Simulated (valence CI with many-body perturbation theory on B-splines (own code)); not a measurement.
Results of a calculation; reference values are marked as such.
# From CI to CI+MBPT in Md⁸⁸⁺

Level of theory: relativistic CI+MBPT: three valence electrons over a frozen Dirac-Fock core [Ne], radial functions for each j: 11 s, 11 p, 9 d, 7 f, 5 g, 2 h, 1 i, with the one-electron correlation potential Σ1 (screened to all orders), the two-electron term Σ2, the three-electron term Σ3, Breit, model QED; selected single and double excitations, second order for the rest (own B-spline code, finite nucleus).

The last digits are not significant, and no measured levels were compared; by estimate large intervals hold to a few tenths of a per cent, small ones and those within an open d or f shell to about a per cent.

Each rung adds one term. CI alone is the Dirac-Coulomb CI over the frozen core; QED comes last and gives the full result, which names the levels. Energies are above (3s^2 3p1/2) J=1/2 on the same rung, in eV.

Levels are named by their leading jj configuration (3d3/2^4 stands for four electrons in 3d with j = 3/2), which in mixed levels can hold well under half, so a name can repeat and another be missing. Letters in brackets count levels of one name in rising energy.

```tsv
Level	CI alone
(3s 3p1/2^2) J=1/2	285.9
(3s^2 3p3/2) J=3/2	1729.1
(3s 3p1/2 3p3/2) J=3/2 [a]	1965.6
(3s 3p1/2 3p3/2) J=5/2	1996.5
(3s 3p1/2 3p3/2) J=3/2 [b]	2018.2
(3s 3p1/2 3p3/2) J=1/2	2040.1
(3s^2 3d3/2) J=3/2	2093.2
(3s 3p1/2 3d3/2) J=3/2 [a]	2280.4
(3s 3p1/2 3d3/2) J=5/2	2314.1
(3p1/2^2 3p3/2) J=3/2	2310.8
(3s 3p1/2 3d3/2) J=1/2	2355.5
(3s 3p1/2 3d3/2) J=3/2 [b]	2376.8
(3s^2 3d5/2) J=5/2	2418.7
(3p1/2^2 3d3/2) J=3/2	2624.9
(3s 3p1/2 3d5/2) J=5/2 [a]	2660.5
(3s 3p1/2 3d5/2) J=7/2	2687.6
```

(1) What do these energies become with core correlation, Breit and QED?

(2) How does the ionisation energy move along the ladder, and which term matters most?

Results:

(1) (3s 3p1/2^2) J=1/2 285.9 (0.00); (3s^2 3p3/2) J=3/2 1711.1 (-17.96); (3s 3p1/2 3p3/2) J=3/2 [a] 1947.5 (-18.10); (3s 3p1/2 3p3/2) J=5/2 1975.9 (-20.64); (3s 3p1/2 3p3/2) J=3/2 [b] 1997.5 (-20.67); (3s 3p1/2 3p3/2) J=1/2 2021.2 (-18.82); (3s^2 3d3/2) J=3/2 2070.1 (-23.06); (3s 3p1/2 3d3/2) J=3/2 [a] 2257.3 (-23.01); (3s 3p1/2 3d3/2) J=5/2 2288.1 (-26.00); (3p1/2^2 3p3/2) J=3/2 2289.7 (-21.17); (3s 3p1/2 3d3/2) J=1/2 2331.8 (-23.68); (3s 3p1/2 3d3/2) J=3/2 [b] 2353.2 (-23.55); (3s^2 3d5/2) J=5/2 2389.0 (-29.66); (3p1/2^2 3d3/2) J=3/2 2601.0 (-23.89); (3s 3p1/2 3d5/2) J=5/2 [a] 2631.0 (-29.52); (3s 3p1/2 3d5/2) J=7/2 2655.0 (-32.65).

(2) CI alone 14820, + Σ1 14822, + Σ2 14822, + Σ3 14822, + Breit 14789, + QED 14785 eV. The largest step is Breit, -33 eV. NIST lists 14800 ± 300 eV (theoretical).

Cost: the calculation behind this took 82 s of wall time on one thread of Arm Neoverse V2. The host was shared with other jobs, which can slow a run.
